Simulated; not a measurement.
Values are calculated unless marked as measured or tabulated.
Kr4+, 32 electrons, occupied as [Ar] 3d10 4s2 4p1 5s1 (not the ground configuration).

Code: a radial shooting solver on a logarithmic mesh with Libxc functionals. Model: scalar-relativistic Kohn-Sham, PBE, spin-unpolarised, spherical densities, finite nucleus; Fermi nuclear charge, rms radius 4.1884 fm.

Energy parts (eV):
total: -75771.515
kinetic: 77510.861
electron-nucleus: -180765.455
Hartree: 30053.788
exchange-correlation: -2570.709

Orbitals (lengths in bohr, moments of r in powers of bohr; r(max) is where P^2 peaks):
| orbital | occ. | eigenvalue (eV) | r(max) |
|---|---|---|---|
| 1s | 2 | -14224.41 | 0.02708 |
| 2s | 2 | -1929.211 | 0.1542 |
| 2p | 6 | -1713.403 | 0.1234 |
| 3s | 2 | -327.6618 | 0.4667 |
| 3p | 6 | -258.8506 | 0.4628 |
| 3d | 10 | -144.8953 | 0.4104 |
| 4s | 2 | -77.8040 | 1.267 |
| 4p | 1 | -60.8595 | 1.392 |
| 5s | 1 | -31.4358 | 2.900 |

The highest occupied level is 5s at -31.436 eV. The electron density at the nucleus is 5.019e+04 e/bohr^3 (large components only).

Timing: the run behind this took 0.14 s of wall time on one thread of Arm Neoverse N1. The host was shared, so the time is rough.
